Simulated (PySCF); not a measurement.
**Ra⁸⁶⁺ (radium, charge +86) across methods**

1s2, closed-shell 1S. All numbers are calculated (PySCF 2.14, no relativity, point nucleus, in an even-tempered Gaussian basis (15 s from 310 bohr⁻², ratio 2.2; 7 p from 460 bohr⁻², ratio 2.4; 4 d from 1400 bohr⁻², ratio 2.4; 3 f from 2100 bohr⁻², ratio 2.4; 3 g from 3100 bohr⁻², ratio 2.4)).

```tsv
method	E (hartree)	mean ε 1s (eV)	Σ⟨r²⟩ (bohr²)	⟨S²⟩
PBE0	-7688.30	-103451.1	0.0007824	0.000
TPSS	-7689.16	-103356.7	0.0007822	0.000
PBE	-7688.02	-103311.1	0.0007826	0.000
UHF	-7689.10772	-103870.3	0.0007819	0.000
M06	-7689.16	-103454.2	0.0007822	0.000
LDA	-7681.65	-103237.8	0.0007831	0.000
```

(1) Estimate the same row for r2SCAN.

A non-relativistic calculation at this Z misses sizeable relativistic shifts.

## Answers

(1) E (hartree) = -7689.16; mean ε 1s (eV) = -103378.0; Σ⟨r²⟩ (bohr²) = 0.0007821; ⟨S²⟩ = 0.000.
